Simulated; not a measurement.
`[CH3][W](=[O])(=[O])[F]`, charge 0, multiplicity 1.

Q: Give a relaxed structure at PBE0-D4/def2-TZVP. (Estimate.)

A: The calculation gave: 
Z-matrix (Å, degrees):
```
C
W 1 2.101
H 1 1.094 2 109.4
H 1 1.094 2 109.5 3 -120.3
H 1 1.092 2 110.9 3 119.8
O 2 1.698 1 104.7 3 -177.0
O 2 1.698 1 104.7 3 -62.9
F 2 1.860 1 110.8 3 60.0
```
Point group Cs.

Wall-clock time of a run on this molecule: PBE0-D4/def2-TZVP vibrational analysis, 67 s. It ran on 4 threads of Intel Xeon Platinum 8488C. Shared host; development build.
